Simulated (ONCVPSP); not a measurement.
How hard is this Ac ONCV potential?

* Element: actinium (Ac)
* Generator: ONCVPSP 4.0.1
* Type: optimised norm-conserving Vanderbilt (ONCV)
* Functional: LDA (Perdew-Wang 92)
* Relativity: scalar-relativistic
* Frozen core: [Xe] 4f14 5d10
* Valence charge: 11
* Reference configuration: 6s2 6p6 6d1 (charge +2)
* Partial waves: 6s: rc 2.05 bohr, ncon 3, nbas 7, qcut 4.8 1/bohr, 2 projectors, debl 2 Ha; 6p: rc 2.30 bohr, ncon 4, nbas 7, qcut 3.5 1/bohr, 2 projectors, debl 2.9 Ha; 6d: rc 2.75 bohr, ncon 4, nbas 8, qcut 3.2 1/bohr, 2 projectors, debl 0.6 Ha; f scattering state at 0.39 Ha: rc 2.10 bohr, ncon 3, nbas 7, qcut 5.5 1/bohr, 2 projectors, debl 2.8 Ha
* Local potential: polynomial inside 2.00 bohr (lpopt 5, dvloc0 2 Ha)
* Core correction: Teter function, fcfact 5, rcfact 1.3

In the f channel the program set the typed energies aside and used -0.455, 2.345 Ha.

Question: For each optimised wave give the share of its norm inside rc, the residual kinetic energy above qcut (Ha) and the cutoffs (Ha) for errors of 10, 1, 0.1 and 0.01 mHa per electron.

Answer:

| wave | norm inside rc | residual KE | 10 mHa | 1 mHa | 0.1 mHa | 0.01 mHa |
| --- | --- | --- | --- | --- | --- | --- |
| 6s | 0.826 | 9.0e-05 | 7.4 | 9.5 | 12.0 | 38.5 |
| s projector 2 | 0.048 | 7.8e-05 | 6.7 | 9.2 | 11.6 | 25.2 |
| 6p | 0.739 | 3.6e-03 | 3.0 | 18.1 | 26.9 | 35.0 |
| p projector 2 | 0.079 | 1.2e-02 | 6.5 | 17.7 | 33.9 | 38.9 |
| 6d | 0.480 | 4.8e-05 | 2.8 | 3.8 | 5.1 | 16.6 |
| d projector 2 | 0.210 | 1.0e-04 | 3.1 | 4.1 | 5.6 | 12.3 |
| f projector 1 | 0.705 | 6.3e-03 | 14.5 | 45.6 | 82.6 | not reached |
| f projector 2 | 0.186 | 7.4e-02 | 30.7 | 65.1 | 108.3 | not reached |

The occupied waves need 18 Ha and 27 Ha for 1 and 0.1 mHa. The cutoffs count occupied waves only; projector 2 of the f channel, the hardest unoccupied one, needs 65 Ha at the loose tolerance. Note: no bound ghost flagged; GHOST(+) flagged for s at 109.3 eV.

Timing: the ONCVPSP run behind this took 4.8 s of wall time on one thread (processor not recorded).
